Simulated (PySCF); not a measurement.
Members of one series of related molecules.

All values: PBE0/pcSseg-1 (PySCF) at GFN2-xTB geometries, gas phase, one conformer each.

Question: Rank by HOMO energy, lowest first.
A. `COC[Si@H](N)O[SiH3]`
B. `O([SiH3])[Si@@H](N)C(OC)OC`
C. `[SiH3]O[Si@H]([C@@H](OC)C(=O)C)N`
D. `CO[C@@H](C#N)[Si@H](N)O[SiH3]`
E. `CC[C@@H](OC)[Si@@H](N)O[SiH3]`
F. `CO[C@@H](C(=O)O)[Si@H](N)O[SiH3]`

Answer: D (-7.77 eV), F (-7.58 eV), A (-7.38 eV), B (-7.24 eV), E (-7.08 eV), C (-6.83 eV).

All values together:

| SMILES | change | formula | μ (D) | HOMO (eV) | LUMO (eV) | lowest IAO charge (e) | highest IAO charge (e) | lowest Hirshfeld charge (e) | highest Hirshfeld charge (e) |
| --- | --- | --- | --- | --- | --- | --- | --- | --- | --- |
| COC[Si@H](N)O[SiH3] | parent | C2H11NO2Si2 | 1.45 | -7.38 | 0.50 | -0.890 (O) | +1.243 (Si) | -0.321 (N) | +0.442 (Si) |
| CO[C@@H](CO)[Si@H](N)O[SiH3] | H on C replaced by CH2OH | C3H13NO3Si2 | 1.55 | -7.10 | 0.51 | -0.885 (O) | +1.252 (Si) | -0.320 (N) | +0.422 (Si) |
| [H]/N=C/[C@H](OC)[Si@H](N)O[SiH3] | H on C replaced by CH=NH | C3H12N2O2Si2 | 2.50 | -7.28 | -0.34 | -0.891 (O) | +1.252 (Si) | -0.321 (N) | +0.441 (Si) |
| CO[C@@H](C(C)=O)[Si@H](N)O[SiH3] | H on C replaced by COCH3 | C4H13NO3Si2 | 2.07 | -6.83 | -0.52 | -0.887 (O) | +1.237 (Si) | -0.320 (N) | +0.435 (Si) |
| COC(OC)[Si@H](N)O[SiH3] | H on C replaced by OCH3 | C3H13NO3Si2 | 1.85 | -7.24 | 0.57 | -0.889 (O) | +1.268 (Si) | -0.324 (N) | +0.431 (Si) |
| C=N[C@@H](OC)[Si@@H](N)O[SiH3] | H on C replaced by N=CH2 | C3H12N2O2Si2 | 2.30 | -7.12 | -0.40 | -0.887 (O) | +1.247 (Si) | -0.321 (N) | +0.437 (Si) |
| CO[C@@H](C(=O)O)[Si@H](N)O[SiH3] | H on C replaced by COOH | C3H11NO4Si2 | 1.00 | -7.58 | 0.06 | -0.887 (O) | +1.273 (Si) | -0.315 (N) | +0.444 (Si) |
| CO[C@@H](CC#N)[Si@@H](N)O[SiH3] | H on C replaced by CH2CN | C4H12N2O2Si2 | 3.81 | -7.51 | 0.09 | -0.890 (O) | +1.258 (Si) | -0.316 (N) | +0.440 (Si) |
| CO[C@@H](C=O)[Si@@H](N)O[SiH3] | H on C replaced by CHO | C3H11NO3Si2 | 3.10 | -7.17 | -0.96 | -0.883 (O) | +1.279 (Si) | -0.316 (N) | +0.448 (Si) |
| CO[C@@H](C)[Si@@H](N)O[SiH3] | H on C replaced by CH3 | C3H13NO2Si2 | 1.14 | -7.12 | 0.46 | -0.889 (O) | +1.256 (Si) | -0.321 (N) | +0.437 (Si) |
| CC[C@@H](OC)[Si@@H](N)O[SiH3] | H on C replaced by C2H5 | C4H15NO2Si2 | 0.59 | -7.08 | 0.41 | -0.889 (O) | +1.248 (Si) | -0.315 (N) | +0.435 (Si) |
| CO[C@@H](C#N)[Si@H](N)O[SiH3] | H on C replaced by CN | C3H10N2O2Si2 | 2.93 | -7.77 | -0.07 | -0.886 (O) | +1.285 (Si) | -0.313 (N) | +0.453 (Si) |

Conformers: `[CH3:1][O:2][CH2:3][Si@H:4]([NH2:5])[O:6][SiH3:7]` with C1–O2–C3–Si4 178°, O2–C3–Si4–N5 48°, C3–Si4–N5–H -26° and -168°, C3–Si4–O6–Si7 44°; `[CH3:1][O:2][C@@H:3]([CH2:4][OH:5])[Si@H:6]([NH2:7])[O:8][SiH3:9]` with C1–O2–C3–C4 90°, O2–C3–C4–O5 73°, C3–C4–O5–H -53°, O2–C3–Si6–N7 -166°, C3–Si6–N7–H -164° and 61°; `[H]/[N:5]=[CH:4]/[C@H:3]([O:2][CH3:1])[Si@H:6]([NH2:7])[O:8][SiH3:9]` with C1–O2–C3–C4 72°, O2–C3–C4–N5 -155°, O2–C3–Si6–N7 50°, C3–Si6–N7–H -26° and -167°, C3–Si6–O8–Si9 12°; `[CH3:1][O:2][C@@H:3]([C:4]([CH3:5])=[O:6])[Si@H:7]([NH2:8])[O:9][SiH3:10]` with C1–O2–C3–C4 164°, O2–C3–C4–C5 14°, O2–C3–Si7–N8 175°, C3–Si7–N8–H 38° and 180°, C3–Si7–O9–Si10 137°; `[CH3:1][O:2][CH:3]([O:4][CH3:5])[Si@H:6]([NH2:7])[O:8][SiH3:9]` with C1–O2–C3–O4 84°, O2–C3–O4–C5 -82°, O2–C3–Si6–N7 -161°, C3–Si6–N7–H 43° and -178°; `[CH2:1]=[N:2][C@@H:3]([O:4][CH3:5])[Si@@H:6]([NH2:7])[O:8][SiH3:9]` with C1–N2–C3–O4 -19°, N2–C3–O4–C5 -78°, N2–C3–Si6–N7 -178°, C3–Si6–N7–H 171° and 32°, C3–Si6–O8–Si9 -15°; `[CH3:1][O:2][C@@H:3]([C:4](=[O:5])[OH:6])[Si@H:7]([NH2:8])[O:9][SiH3:10]` with C1–O2–C3–C4 67°, O2–C3–C4–O5 20°, C3–C4–O6–H -174°, O2–C3–Si7–N8 -83°, C3–Si7–N8–H 33° and 174°; `[CH3:1][O:2][C@@H:3]([CH2:4][C:5]#[N:6])[Si@@H:7]([NH2:8])[O:9][SiH3:10]` with C1–O2–C3–C4 76°, O2–C3–C4–C5 -81°, O2–C3–Si7–N8 67°, C3–Si7–N8–H -49° and 174°, C3–Si7–O9–Si10 -66°; `[CH3:1][O:2][C@@H:3]([CH:4]=[O:5])[Si@@H:6]([NH2:7])[O:8][SiH3:9]` with C1–O2–C3–C4 76°, O2–C3–C4–O5 -168°, O2–C3–Si6–N7 70°, C3–Si6–N7–H 172° and -51°, C3–Si6–O8–Si9 4°; `[CH3:1][O:2][C@@H:3]([CH3:4])[Si@@H:5]([NH2:6])[O:7][SiH3:8]` with C1–O2–C3–C4 70°, O2–C3–Si5–N6 63°, C3–Si5–N6–H -47° and 176°, C3–Si5–O7–Si8 -73°; `[CH3:1][CH2:2][C@@H:3]([O:4][CH3:5])[Si@@H:6]([NH2:7])[O:8][SiH3:9]` with C1–C2–C3–O4 -179°, C2–C3–O4–C5 -77°, C2–C3–Si6–N7 -44°, C3–Si6–N7–H -50° and 174°, C3–Si6–O8–Si9 -144°; `[CH3:1][O:2][C@@H:3]([C:4]#[N:5])[Si@H:6]([NH2:7])[O:8][SiH3:9]` with C1–O2–C3–C4 66°, O2–C3–Si6–N7 -57°, C3–Si6–N7–H 41° and -177°, C3–Si6–O8–Si9 80°.

Question: Give the shifts from the parent, `COC[Si@H](N)O[SiH3]`.

Answer: 
| SMILES | change in μ (D) | change in HOMO (eV) | change in LUMO (eV) |
| --- | --- | --- | --- |
| CO[C@@H](CO)[Si@H](N)O[SiH3] | +0.10 | +0.28 | +0.01 |
| [H]/N=C/[C@H](OC)[Si@H](N)O[SiH3] | +1.05 | +0.10 | -0.84 |
| CO[C@@H](C(C)=O)[Si@H](N)O[SiH3] | +0.62 | +0.55 | -1.02 |
| COC(OC)[Si@H](N)O[SiH3] | +0.40 | +0.14 | +0.07 |
| C=N[C@@H](OC)[Si@@H](N)O[SiH3] | +0.85 | +0.26 | -0.90 |
| CO[C@@H](C(=O)O)[Si@H](N)O[SiH3] | -0.45 | -0.20 | -0.44 |
| CO[C@@H](CC#N)[Si@@H](N)O[SiH3] | +2.36 | -0.13 | -0.41 |
| CO[C@@H](C=O)[Si@@H](N)O[SiH3] | +1.65 | +0.21 | -1.46 |
| CO[C@@H](C)[Si@@H](N)O[SiH3] | -0.31 | +0.26 | -0.04 |
| CC[C@@H](OC)[Si@@H](N)O[SiH3] | -0.86 | +0.30 | -0.09 |
| CO[C@@H](C#N)[Si@H](N)O[SiH3] | +1.48 | -0.39 | -0.57 |

Timing: 12 timed runs behind this (PBE0/pcSseg-1 NMR shielding; inputs of 18 to 24 atoms) needed 22 s to 2.5 min of wall time each (median 1.8 min), on one thread of Arm Neoverse N1 or Arm Neoverse V2. The hosts were shared with other jobs, which can slow a run.
